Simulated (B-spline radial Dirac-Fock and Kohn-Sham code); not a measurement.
# Conversion-electron coefficients: Fl, 1040 keV

Z = 114 (flerovium), transition energy 1040 keV. These are calculated numbers from a B-spline atomic structure program; the model is a Dirac-Hartree-Slater potential of the neutral atom with a Latter tail (no hole, which puts coefficients of high multipoles low close above an edge), finite nucleus with surface currents. Subshells that would emit electrons below 1 keV are left out, and so is internal pair formation.

| subshell | electron energy (keV) | E2 | E3 | E5 | M3 | M5 |
| --- | --- | --- | --- | --- | --- | --- |
| K | 838.38 | 0.0246 | 0.0526 | 0.145 | 0.430 | 0.786 |
| L1 | 998.55 | 0.00621 | 0.0183 | 0.0906 | 0.145 | 0.434 |
| L2 | 999.45 | 0.00555 | 0.0248 | 0.183 | 0.0478 | 0.202 |
| L3 | 1011.57 | 0.000340 | 0.000982 | 0.00890 | 0.00745 | 0.107 |
| M1 | 1028.81 | 0.00160 | 0.00499 | 0.0272 | 0.0391 | 0.127 |
| M2 | 1029.28 | 0.00158 | 0.00724 | 0.0566 | 0.0141 | 0.0630 |
| M3 | 1032.23 | 0.000108 | 0.000315 | 0.00304 | 0.00250 | 0.0379 |
| M4 | 1033.01 | 2.05e-06 | 7.06e-06 | 0.000468 | 5.98e-05 | 0.00126 |
| M5 | 1033.50 | 7.37e-07 | 2.79e-06 | 5.46e-05 | 3.32e-06 | 0.000366 |
| N1 | 1036.76 | 0.000475 | 0.00151 | 0.00841 | 0.0118 | 0.0391 |
| N2 | 1037.00 | 0.000470 | 0.00218 | 0.0173 | 0.00426 | 0.0193 |
| N3 | 1037.84 | 3.31e-05 | 9.72e-05 | 0.000954 | 0.000781 | 0.0120 |
| N4 | 1038.23 | 7.47e-07 | 2.58e-06 | 0.000174 | 2.21e-05 | 0.000472 |
| N5 | 1038.36 | 2.66e-07 | 1.02e-06 | 2.04e-05 | 1.22e-06 | 0.000138 |
| N6 | 1038.87 | 7.01e-10 | 3.11e-09 | 7.69e-08 | 5.11e-09 | 6.57e-07 |
| N7 | 1038.91 | 1.09e-09 | 2.32e-09 | 3.23e-08 | 1.63e-09 | 7.18e-08 |
| total |  | 0.0414 | 0.115 | 0.552 | 0.710 | 1.86 |

Problem. For a pure M3 transition, what fraction of decays emits a photon?

Solution. 1/(1 + α) = 0.585 with the total α = 0.710; the total includes the outer subshells that are not listed, and pair formation is not counted.
